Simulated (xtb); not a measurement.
C₂H₄OSe, SMILES C1OC[Se]1. All values are semi-empirical tight-binding results from xtb (GFN2-xTB unless named), good for trends rather than for accurate numbers. Geometry: GFN2-xTB. This is a generated structure with no PubChem entry under its InChIKey; it may be hypothetical.

```json
{
  "point_group_as_xtb_finds_it": "Cs",
  "orbital_gap": "2.72 eV",
  "zero_point_energy": "35.2 kcal/mol",
  "G − E(el) at 298.15 K (modified RRHO)": "17.4 kcal/mol",
  "static polarisability (D4 model)": "54.7 bohr³",
  "solvation energy, GFN2-xTB/ALPB(water)": "-0.4 kcal/mol",
  "solvation energy, GFN2-xTB/ALPB(chcl3)": "-3.9 kcal/mol"
}
```
